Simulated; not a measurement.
The numbers below are computed, except where a source is named.
Question: Ionisation of neutral californium, [Rn] 5f10 7s2, to Cf+, [Rn] 5f10 7s1, under several functionals. Scalar-relativistic Kohn-Sham, spin-polarised, spherical densities, finite nucleus; open shells are filled with parallel spins first (spin-orbit coupling, left out, can overturn this in heavy ions); a radial shooting solver on a logarithmic mesh with Libxc functionals. The NIST Atomic Spectra Database gives 6.282 eV (measured). Rank these functionals by the error of their Delta-SCF ionisation energy: MS2 meta-GGA; LDA (Slater exchange, Perdew-Zunger correlation); revPBE; Wu-Cohen GGA; PBEsol; HCTH/407; exchange-only B88; LDA (Slater exchange, VWN5 correlation); exchange-only LDA; PW91.

Answer: From best to worst: PW91 6.298 eV (+0.017); PBEsol 6.244 eV (-0.037); MS2 meta-GGA 6.199 eV (-0.083); Wu-Cohen GGA 6.172 eV (-0.110); revPBE 6.155 eV (-0.127); LDA (Slater exchange, VWN5 correlation) 6.532 eV (+0.251); LDA (Slater exchange, Perdew-Zunger correlation) 6.562 eV (+0.280); HCTH/407 6.633 eV (+0.351); exchange-only B88 5.543 eV (-0.739); exchange-only LDA 5.451 eV (-0.830). Open shells are spherical and high-spin; term and fine-structure splittings are not resolved. Spin-orbit splitting is averaged out at the scalar-relativistic level.

Run times: 20 timed runs behind this took 0.42 to 0.75 s of wall time each (median 0.46 s), on one thread (processor not recorded).
